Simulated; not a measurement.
Ideal-gas functions of `F[SiH2]S[SiH2]F` at 298.15 K and 1 bar, from a frequency run at PBE0-D4/def2-TZVP.

Molar mass 130.27 g/mol, point group C2 (symmetry number 2), electronic degeneracy 1, moments of inertia 112.563, 393.683, 418.543 u Å². Harmonic wavenumbers (cm⁻¹, unscaled): 39, 49, 132, 231, 251, 503, 516, 579, 655, 740, 757, 869, 873, 884, 926, 949, 954, 2250, 2256, 2271, 2274.

Use S(trans) = R[1.5 ln M + 2.5 ln T − 1.1517]; rotational temperatures θ = 24.2544 K / I; S(rot) = R[ln(√π/σ · √(T³/θAθBθC)) + 1.5]; for each mode x = 1.438777 ν̃/T, S = R[x/(eˣ − 1) − ln(1 − e⁻ˣ)] and H = RT x/(eˣ − 1); 1 cm⁻¹ = 0.0119627 kJ/mol; R = 8.31446 J/(mol·K).

Question: By hand: the entropy, in J/(mol·K).

Answer: Translation 169.6. Rotation: θ = 0.2155, 0.0616, 0.0579 K, giving 112.3. Vibration, mode by mode: 22.21, 20.32, 12.20, 7.83, 7.21, 2.72, 2.59, 2.04, 1.52, 1.10, 1.03, 0.66, 0.65, 0.62, 0.53, 0.48, 0.47, 0.00, 0.00, 0.00, 0.00, in all 84.2. Electronic 0.0. Sum 366.1 J/(mol·K).

Question: By hand: H − E and G − E in kJ/mol, counted from the electronic energy.

Answer: Zero-point energy ½ × 18958 × 0.0119627 = 113.4; thermal vibration 12.1; translation, rotation and pV give 4 RT = 9.9. H − E = 135.4 kJ/mol, and G − E = 135.4 − 298.15 × 366.1/1000 = 26.2 kJ/mol.

Vibration gives 23 % of the entropy, 54.7 J/(mol·K) of it from the modes under 150 cm⁻¹: soft modes count most, and the harmonic formula is weakest for them. The sum counts one conformer and one mirror image; others add a mixing term.

Wall times of runs on this molecule (9 atoms): PBE0-D4/def2-TZVP relaxation, 27 s; PBE0-D4/def2-TZVP vibrational analysis, 2 min. They ran on 4 threads of Arm Neoverse V2. The hosts were shared, so the times are rough. The program was a development build.
